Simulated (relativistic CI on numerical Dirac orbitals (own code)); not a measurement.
Radial Dirac CI calculation of Pb11+: levels, rates and radial parameters.

Command:

```sh
python run_levels.py task.json out
```

Input:

```
atom Pb  Z=82  charge=11  electrons=71
nucleus A=208  rms_radius_fm=5.5012
hamiltonian dirac-coulomb  breit=on  qed=on  c_scale=1
orbitals kli  potential=per-configuration
slater_scale 1
correlation none
mixing on
configurations
  [Xe] 4f14 5d3
  [Xe] 4f14 5d2 6s
  [Xe] 4f14 5d2 5f
  [Kr] 4d10 4f14 5s2 5p5 5d4
  [Xe] 4f14 5d 6s2
  [Xe] 4f14 5d2 6p
  [Xe] 4f14 5d 5f2
  [Kr] 4d10 4f14 5s2 5p4 5d5
  [Xe] 4f14 5d2 5g
  [Xe] 4f14 5d 6s 6p
  [Kr] 4d10 4f14 5s 5p6 5d4
  [Xe] 4f14 5d 5f 6s
  [Kr] 4d10 4f14 5s2 5p5 5d3 5f
  [Xe] 4f14 5d2 6d
  [Xe] 4f14 5d 6p2
  [Xe] 4f14 5d 5f 6p
  [Xe] 4f14 5d 5g2
  [Xe] 4f14 5d2 7s
  [Kr] 4d10 4f14 5s2 5p5 5d3 5g
  [Xe] 4f14 5d2 7p
  [Kr] 4d10 4f14 5s2 5p5 5d3 6s
  [Kr] 4d10 4f14 5s2 5p5 5d2 6s2
  [Xe] 4f14 5d 5g 6s
  [Xe] 4f14 5d2 6f
  [Xe] 4f12 5d5
  [Kr] 4d10 4f14 5p6 5d5
  [Kr] 4d10 4f14 5s 5p6 5d3 5f
  [Xe] 4f14 5d2 7d
  [Kr] 4d10 4f14 5s2 5p5 5d2 6s 6p
  [Xe] 4f13 5d4
  [Xe] 4f14 5d 5g 6p
  [Xe] 4f14 5d2 8s
  [Kr] 4d10 4f14 5s2 5p5 5d3 6p
  [Kr] 4d10 4f14 5s2 5p5 5d2 5f 6s
  [Xe] 4f14 5d 5f 5g
  [Xe] 4f14 5d2 8p
  [Kr] 4d10 4f14 5s2 5p4 5d4 6s
  [Kr] 4d10 4f14 5s2 5p5 5d2 6p2
  [Kr] 4d10 4f14 5s 5p6 5d3 5g
  [Kr] 4d10 4f14 5s2 5p5 5d2 5f 6p
end
```

Hardware: one thread of Neoverse-V2, on a shared host. Rates were computed among at most 500 levels.

Question: How large is the problem, and how long does it take?

Answer: 14740 determinants at the lowest M give 14740 levels; 338 SCF iterations in all; about 32 s of CPU and 0.88 GiB at the peak.
